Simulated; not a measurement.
`[NH2][Zn][SiH2]F` + CH₄ → `C[SiH2][Zn][NH2]` + H–F  (formal exchange of groups at the Si–F bond)

Computed with an electronic-structure code on PBE0-D4/def2-TZVP structures; ΔE is electronic, products minus reactants. CCSD(T)/CBS is the MP2 limit (def2-TZVPP, def2-QZVPP) plus CCSD(T) − MP2 in def2-TZVPP, frozen cores. This one scheme is used for every species. DFT in def2-TZVPP. HSE06 is defined as in plane-wave codes. Scalar relativity is left out up to krypton. Each species was taken in one conformer, which may not be the lowest.

```csv
level,ΔE (kJ/mol),difference from CCSD(T)/CBS
revPBE-D4,117.1,-9.2
r2SCAN-D4,132.7,6.4
r2SCANh-D4,131.6,5.3
ωB97X-V,133.1,6.8
ωB97M-V,131.4,5.1
B2PLYP,137.7,11.4
r2SCAN,133.8,7.5
PBE0,124.2,-2.1
r2SCAN0,131.4,5.1
HSE06,123.7,-2.6
BHLYP,145.5,19.2
LC-ωPBE,129.3,3.0
HF/def2-SVP,143.4,17.1
CCSD/def2-SVP,127.4,1.1
CCSD(T)/def2-SVP,125.2,-1.1
CCSD(T)/def2-TZVPP,126.3,0.0
CCSD(T)/CBS,126.3,0
```

Largest T1 diagnostic among the species: 0.015.

In def2-TZVPP, CCSD(T) changes the Hartree–Fock value by −28.0 kJ/mol (the triples alone add −3.6 kJ/mol) and MP2 changes it by −29.1 kJ/mol. Leaving LDA and LC-ωPBE aside and taking each functional with its dispersion term where it has one, the values, not all of them listed here, spread over 23.2 kJ/mol, from revPBE-D4 to BHLYP-D4. LDA lies −6.5 kJ/mol from PBE without D4.

CCSD(T)/CBS has its own doubt, a few kJ/mol, so smaller differences from it don't rank the levels.

Wall times of runs on species here (2 to 11 atoms): CCSD(T)/def2-SVP single point (2 runs), 0.15 to 0.2 s each on 2 threads; PBE0-D4/def2-TZVP vibrational analysis (4 runs), 1.2 s to 4.9 min each on 2 to 4 threads. They ran on Arm Neoverse V2 or Intel Xeon at 2.5 GHz (where recorded). Some hosts were shared, and the program was a development build.
